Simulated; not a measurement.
Mo3+, 39 electrons, occupied as [Ar] 3d10 4s2 4p5 4d3 5s1 (not the ground configuration). All-electron calculation, Dirac Kohn-Sham, PBE, spin-unpolarised, spherical densities, point nucleus; open shells fill j = l - 1/2 first. Program: a radial shooting solver on a logarithmic mesh with Libxc functionals.

Unscreened Slater integrals over Kohn-Sham orbitals (hartree). Large and small components are both included. Empty in this configuration: 4d5/2.

| integral | value |
|---|---|
| F0(5s1/2,5s1/2) | 0.34349 |
| F0(5s1/2,4d3/2) | 0.40657 |
| G2(5s1/2,4d3/2) | 0.076626 |
| F0(5s1/2,4p3/2) | 0.42328 |
| G1(5s1/2,4p3/2) | 0.035877 |
| F0(5s1/2,4p1/2) | 0.42460 |
| G1(5s1/2,4p1/2) | 0.034657 |
| F0(5s1/2,4d5/2) | 0.40601 |
| G2(5s1/2,4d5/2) | 0.077936 |
| F0(4d3/2,4d3/2) | 0.59093 |
| F2(4d3/2,4d3/2) | 0.30067 |
| F0(4d3/2,4p3/2) | 0.65583 |
| F2(4d3/2,4p3/2) | 0.32758 |
| G1(4d3/2,4p3/2) | 0.41088 |
| G3(4d3/2,4p3/2) | 0.25232 |
| F0(4d3/2,4p1/2) | 0.66112 |
| G1(4d3/2,4p1/2) | 0.40775 |
| F0(4d3/2,4d5/2) | 0.58885 |
| F2(4d3/2,4d5/2) | 0.29963 |
| G2(4d3/2,4d5/2) | 0.29953 |
| G4(4d3/2,4d5/2) | 0.19742 |
| F0(4p3/2,4p3/2) | 0.74925 |
| F2(4p3/2,4p3/2) | 0.39563 |
| F0(4p3/2,4p1/2) | 0.75750 |
| G2(4p3/2,4p1/2) | 0.39921 |
| F0(4p3/2,4d5/2) | 0.65291 |
| F2(4p3/2,4d5/2) | 0.32535 |
| G1(4p3/2,4d5/2) | 0.40723 |
| G3(4p3/2,4d5/2) | 0.25004 |
| F0(4p1/2,4p1/2) | 0.76611 |
| F0(4p1/2,4d5/2) | 0.65812 |
| G3(4p1/2,4d5/2) | 0.24765 |
| F0(4d5/2,4d5/2) | 0.58680 |
| F2(4d5/2,4d5/2) | 0.29863 |
| F4(4d5/2,4d5/2) | 0.19683 |

Cost: the run behind this took 0.2 s of wall time on one thread of Arm Neoverse N1. The host was shared with other jobs.
